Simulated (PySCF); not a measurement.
## Gas-phase XPS of Ga(CO)Et3, computed

Ga(CO)Et3, C7H15GaO.
Bonds: Ga1–C2, Ga1–C4, Ga1–C11, Ga1–C18, C2–O3, C4–C5, C11–C12, C18–C19. Hydrogens: H6, H7 on C4; H8, H9, H10 on C5; H13, H14 on C11; H15, H16, H17 on C12; H20, H21 on C18; H22, H23, H24 on C19.

Computed with delta-SCF UKS SCAN, pcX-2 on the ionised atom, pcseg-1 elsewhere, spin-free X2C (PySCF). These are vertical core ionisation energies against the vacuum level, from separate self-consistent calculations with and without the core hole.

Task: List the computed XPS lines with their assignment.

Result: 
```csv
atom(s),environment,level,binding energy (eV),above the level's lowest (eV),count
C4/C11/C18,"carbon bonded to C, Ga and 2 H",C 1s,289.29,0.00,3
C5/C12/C19,carbon bonded to C and 3 H,C 1s,290.37,+1.08,3
```

The listed C 1s values span 1.08 eV, from C4/C11/C18 (bonded to C, 2 H and Ga) to C5/C12/C19 (bonded to C and 3 H).

Task: Which photon energy gives electrons from C 1s of C4/C11/C18 a kinetic energy of 150 eV, and what is their de Broglie wavelength?

Result: hν = 289.29 + 150 = 439.29 eV, recoil neglected; λ = 12.264 Å/√(E/eV) = 1.00 Å.

Task: Which photon wavelength matches the C 1s of C4/C11/C18 threshold?

Result: λ = hc/E = 12398.42 eV Å / 289.29 eV = 42.858 Å.

Topologically equivalent atoms share the value of their first member; where this conformer doesn't relate them by symmetry, their own values could differ. The list is incomplete; no value stands for C 1s of C2 (hole states with ⟨S²⟩ of 1 or more are left out). No level of gallium or oxygen is listed. Isolated species at its PBE0-D3(BJ)/def2-SVP geometry (one conformer only).

The PySCF run behind this (24 atoms in its input) took 1.7 min on 2 threads of Intel Xeon Platinum 8259CL, with a peak memory of 1.2 GiB. The host was shared with other jobs.
